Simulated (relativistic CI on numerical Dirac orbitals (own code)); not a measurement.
## Line list: Electric-dipole lines, Og64+

Method of calculation: Dirac-Coulomb-Breit CI, orbitals from a KLI potential per configuration, model QED, unscaled Slater integrals (own radial code, finite nucleus).

Configurations in the expansion (outside the closed core [Ar] 3d10 4p6): 4s²4d¹⁰4f⁸, 4s²4d⁹4f⁹, 4s²4d⁸4f¹⁰, 4s²4d¹⁰4f⁷5s, 4s²4d¹⁰4f⁶5s², 4s4d¹⁰4f⁹, 4s²4d¹⁰4f⁷6s, 4d¹⁰4f¹⁰, 4s²4d¹⁰4f⁷7s, 4s4d¹⁰4f⁷5s². Levels of other configurations are missing.

| λ vac (Å) | Lower | Upper | A (s⁻¹) | gf | Branching (%) |
| --- | --- | --- | --- | --- | --- |
| 20.973 | 4s²4d¹⁰4f⁸ ³P2 [3] | 4s²4d⁹4f⁹ ³P°1 [394] | 4.94e+12 | 9.77e-01 | 56.6 |
| 21.013 | 4s²4d¹⁰4f⁸ ³H6 [1] | 4s²4d⁹4f⁹ ³H°5 [352] | 3.08e+11 | 2.24e-01 | 71.2 |
| 21.050 | 4s²4d¹⁰4f⁸ ³F4 [2] | 4s²4d⁹4f⁹ ³D°3 [357] | 6.62e+12 | 3.08e+00 | 79.3 |
| 21.104 | 4s²4d¹⁰4f⁸ ³H6 [1] | 4s²4d⁹4f⁹ ³G°5 [342] | 9.03e+12 | 6.63e+00 | 96.5 |
| 21.129 | 4s²4d¹⁰4f⁸ ³F4 [2] | 4s²4d⁹4f⁹ ⁵D°3 [346] | 1.10e+12 | 5.16e-01 | 75.6 |
| 21.179 | 4s²4d¹⁰4f⁸ ³F4 [2] | 4s²4d⁹4f⁹ ³G°5 [342] | 2.93e+11 | 2.17e-01 | 3.1 |
| 21.358 | 4s²4d¹⁰4f⁸ ³P2 [3] | 4s²4d⁹4f⁹ ³D°3 [357] | 1.70e+12 | 8.14e-01 | 20.4 |
| 21.373 | 4s²4d¹⁰4f⁸ ³H6 [1] | 4s²4d⁹4f⁹ ³H°6 [330] | 8.10e+12 | 7.21e+00 | 99.8 |
| 21.383 | 4s²4d¹⁰4f⁸ ³P2 [3] | 4s²4d⁹4f⁹ ³D°1 [354] | 3.49e+12 | 7.18e-01 | 62.4 |
| 21.446 | 4s²4d¹⁰4f⁸ ³P0 [4] | 4s²4d⁹4f⁹ ³P°1 [394] | 3.76e+12 | 7.77e-01 | 43.0 |
| 21.475 | 4s²4d¹⁰4f⁸ ³F4 [2] | 4s²4d⁹4f⁹ ³D°3 [328] | 1.29e+12 | 6.26e-01 | 27.6 |
| 21.652 | 4s²4d¹⁰4f⁸ ³F4 [2] | 4s²4d⁹4f⁹ ³F°4 [322] | 6.64e+12 | 4.20e+00 | 99.7 |
| 21.795 | 4s²4d¹⁰4f⁸ ³P2 [3] | 4s²4d⁹4f⁹ ³D°3 [328] | 3.36e+12 | 1.67e+00 | 71.7 |
| 21.843 | 4s²4d¹⁰4f⁸ ³P2 [3] | 4s²4d⁹4f⁹ ³D°2 [325] | 5.48e+12 | 1.96e+00 | 99.7 |
| 21.875 | 4s²4d¹⁰4f⁸ ³P0 [4] | 4s²4d⁹4f⁹ ³D°1 [354] | 2.08e+12 | 4.47e-01 | 37.1 |
| 21.948 | 4s²4d¹⁰4f⁸ ³F4 [2] | 4s²4d⁹4f⁹ ³G°5 [320] | 3.60e+12 | 2.86e+00 | 97.9 |
| 22.078 | 4s²4d¹⁰4f⁸ ³F4 [2] | 4s²4d⁹4f⁹ ³G°5 [319] | 2.51e+11 | 2.02e-01 | 85.7 |
| 22.292 | 4s²4d¹⁰4f⁸ ³H6 [1] | 4s²4d⁹4f⁹ ³I°7 [315] | 1.76e+12 | 1.97e+00 | 98.8 |
| 22.783 | 4s²4d¹⁰4f⁸ ³F4 [2] | 4s²4d⁹4f⁹ ³G°5 [311] | 2.85e+11 | 2.44e-01 | 90.5 |
| 22.858 | 4s²4d¹⁰4f⁸ ³M10 [9] | 4s²4d⁹4f⁹ ³N°11 [374] | 1.05e+12 | 1.89e+00 | 97.1 |
| 22.871 | 4s²4d¹⁰4f⁸ ⁷F6 [6] | 4s²4d⁹4f⁹ ⁵I°7 [353] | 6.03e+11 | 7.09e-01 | 86.6 |
| 22.872 | 4s²4d¹⁰4f⁸ ³H6 [1] | 4s²4d⁹4f⁹ ⁵H°7 [308] | 1.01e+12 | 1.19e+00 | 97.3 |
| 22.892 | 4s²4d¹⁰4f⁸ ⁵G5 [5] | 4s²4d⁹4f⁹ ⁵G°6 [351] | 5.88e+11 | 6.01e-01 | 74.9 |
| 22.935 | 4s²4d¹⁰4f⁸ ³L9 [14] | 4s²4d⁹4f⁹ ³M°10 [389] | 5.80e+11 | 9.61e-01 | 94.1 |
| 22.984 | 4s²4d¹⁰4f⁸ ³K8 [12] | 4s²4d⁹4f⁹ ³L°9 [379] | 7.33e+11 | 1.10e+00 | 74.1 |
| 23.052 | 4s²4d¹⁰4f⁸ ³I7 [10] | 4s²4d⁹4f⁹ ⁵I°8 [364] | 4.28e+11 | 5.79e-01 | 80.5 |
| 23.143 | 4s²4d¹⁰4f⁸ ³L9 [14] | 4s²4d⁹4f⁹ ³M°10 [370] | 5.59e+11 | 9.42e-01 | 92.0 |
| 23.147 | 4s²4d¹⁰4f⁸ ³I7 [10] | 4s²4d⁹4f⁹ ³K°8 [356] | 3.44e+11 | 4.69e-01 | 81.7 |
| 23.233 | 4s²4d¹⁰4f⁸ ³K8 [12] | 4s²4d⁹4f⁹ ³L°9 [361] | 2.52e+11 | 3.87e-01 | 64.8 |
| 23.283 | 4s²4d¹⁰4f⁸ ³M10 [9] | 4s²4d⁹4f⁹ ³N°11 [340] | 2.36e+11 | 4.41e-01 | 84.5 |

Terms are leading LS components. Brackets give the number of a level in order of energy, since labels repeat. The list gives strong lines, with weight on those to low levels, without lines whose two gauges differ by over a factor of 2.5, among the lowest 400 of 9810 levels, so that lines to higher ones, which can be the strongest, are missing. Levels whose partners in the same complex of configurations lie outside the list can be far off, and so can their lines. Rates are taken at the computed energies, electric ones in the length gauge.

At this charge energies of transitions that change n are usually good to better than 1 %, and those within a shell (Δn = 0) to a few per cent.

LS names give the leading component of a level, which can be under half, so a name can repeat, a term be missing and a line seem to break the LS rules.

Cost: the run behind this took 19 s on one thread (processor not recorded).
